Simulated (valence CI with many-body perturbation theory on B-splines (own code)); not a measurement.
Values are calculated unless marked as measured or tabulated.
## A CI+MBPT run for Sg XXXV

Method: relativistic CI+MBPT: four valence electrons over a frozen Dirac-Fock core [Xe] 4f14, radial functions for each j: 5 s, 5 p, 4 d, 4 f, with the one-electron correlation potential Σ1 (screened to all orders), the two-electron term Σ2, the three-electron term Σ3, Breit, model QED; selected single and double excitations, second order for the rest, scaled by the run's own slope (own B-spline code, finite nucleus).

Command, and the settings that its task file holds:

```sh
python run_cv.py task.json out
```

```
atom Sg  Z=106  mass_number=269  rms_radius_fm=5.9666
core [Xe] 4f14
valence 5d4
avg = 1
basis = S
breit = 1
cap = 20000
capref = 1200
cscale = 1
de = 0.0
dress = 0
eps = 2e-08
extrap = 1
h = 0.27
hh = 1
l2 = 3
lcore = 6
maxit = 60
n2 = 5
natural = 1
nlev = 30
nno = [2, 2, 2, 2, 0]
nroot = 26
nsp = [3, 3, 2, 2, 0]
pt2 = 1
qed = 1
rpa = 1
s1 = 1
s2 = 1
s3 = 1
screen = 1
tol = 2e-05
whole = 1
```

It took 44 s on 1 thread of Arm Neoverse V2 (shared host).

Log. The first blocks belong to the next ion, which gives the ionisation energy. Fields: 2J, parity (1 odd), roots, reference size, generating configurations, candidates as configurations/state functions, variational space P, stored matrix elements, Davidson steps; e2 is the range of second-order energies in hartree. The first line gives the box (bohr), its intervals, the orbitals and the steps of their self-consistent field. Window is the range of levels sought, series limit the energy at which the first omitted orbital would enter, core excitation an estimate of the first excitation out of the core, left out the lowest levels not solved, and shifts from estimates the range by which levels moved from their first estimate, all in cm⁻¹.

```
rmax 5.4 intervals 59 orbitals 31 references ['5d4', '5d3 5f', '5d3 6s', '5d3 6p', '5d2 5f2'] scf 4 t 1.4
2J=3 par=0 roots 2 ref 38 generators 3 cand 482/1153 P 346/795 nnz 0 it 0
2J=3 par=0 roots 2 ref 38 generators 9 cand 717/1676 P 442/1046 nnz 0 it 0
   second order: generators 10 cand 802/1850 e2 -0.00000 -0.00000
reference levels 845, estimated 34, window 750348 1/cm; series limit 5393351, core excitation 1159140
2J=0 par=0 roots 5 ref 28 generators 9 cand 1516/3337 P 705/1305 nnz 0 it 4
2J=0 par=0 roots 5 ref 28 generators 11 cand 1407/3090 P 914/1887 nnz 0 it 4
   second order: generators 14 cand 1954/4468 e2 -0.00001 -0.00000
2J=2 par=0 roots 4 ref 51 generators 7 cand 1728/9811 P 594/2688 nnz 1.7e+06 it 5
2J=2 par=0 roots 4 ref 51 generators 10 cand 1567/9136 P 719/3387 nnz 2.4e+06 it 5
   second order: generators 10 cand 1442/8437 e2 -0.00001 -0.00001
2J=8 par=0 roots 7 ref 91 generators 8 cand 1752/15886 P 648/3878 nnz 3.6e+06 it 4
2J=8 par=0 roots 7 ref 91 generators 12 cand 1518/14595 P 734/4570 nnz 4.5e+06 it 4
   second order: generators 13 cand 1432/13903 e2 -0.00002 -0.00001
2J=4 par=0 roots 8 ref 88 generators 10 cand 1784/14710 P 660/3988 nnz 3.6e+06 it 6
2J=4 par=0 roots 8 ref 88 generators 12 cand 1544/13308 P 811/5291 nnz 5.2e+06 it 5
   second order: generators 15 cand 1795/13913 e2 -0.00002 -0.00001
2J=6 par=0 roots 6 ref 85 generators 7 cand 1798/16615 P 582/3996 nnz 3.9e+06 it 4
2J=6 par=0 roots 6 ref 85 generators 10 cand 1574/15196 P 692/4900 nnz 5.3e+06 it 5
   second order: generators 11 cand 1464/14292 e2 -0.00002 -0.00001
2J=10 par=0 roots 2 ref 67 generators 2 cand 345/1476 P 440/2506 nnz 1.8e+06 it 3
2J=10 par=0 roots 2 ref 67 generators 7 cand 1632/12728 P 521/2910 nnz 2.3e+06 it 5
   second order: generators 8 cand 1551/12324 e2 -0.00001 -0.00001
2J=12 par=0 roots 2 ref 55 generators 2 cand 208/764 P 457/1810 nnz 0 it 4
2J=12 par=0 roots 2 ref 55 generators 7 cand 1477/9441 P 516/2022 nnz 0 it 4
   second order: generators 8 cand 1418/9229 e2 -0.00001 -0.00001
left out: unestimated 1666635, estimated none, shifts from estimates -77 to 0
operators 4.8
```

The Davidson iterations converged.

No measured spectrum was set against this ion. As an estimate, large intervals hold to a few tenths of a per cent, small ones and those within an open d or f shell to about a per cent. Only levels of the ground parity were solved; by the run's estimate the other parity begins above the list, which can be wrong where configurations are misplaced.

* Valence energy: -177.0181 hartree
* Ionisation energy: 1143.6 eV (NIST: 1143 ± 5 eV (theoretical))
* Reference configurations for the orbitals: 5d4, 5d3 5f, 5d3 6s, 5d3 6p, 5d2 5f2
* Radial orbitals: 31
* Box radius: 5.384 bohr
* Largest variational space: 5291
* Lowest levels: (5d3/2^4) J=0 0, (5d3/2^3 5d5/2) J=1 203680, (5d3/2^3 5d5/2) J=4 235670, (5d3/2^3 5d5/2) J=2 241560, (5d3/2^3 5d5/2) J=3 248910, (5d3/2^2 5d5/2^2) J=2 [a] 429110, (5d3/2^2 5d5/2^2) J=0 [a] 429390, (5d3/2^2 5d5/2^2) J=4 [a] 438860, (5d3/2^2 5d5/2^2) J=3 [a] 441220, (5d3/2^2 5d5/2^2) J=5 453120, (5d3/2^2 5d5/2^2) J=1 462720, (5d3/2^2 5d5/2^2) J=6 462780, (5d3/2^2 5d5/2^2) J=3 [b] 470190, (5d3/2^2 5d5/2^2) J=4 [b] 474270 cm⁻¹

Levels are named by their leading jj configuration (3d3/2^4 stands for four electrons in 3d with j = 3/2), which in mixed levels can hold well under half, so a name can repeat and another be missing. Letters in brackets count levels of one name in rising energy.
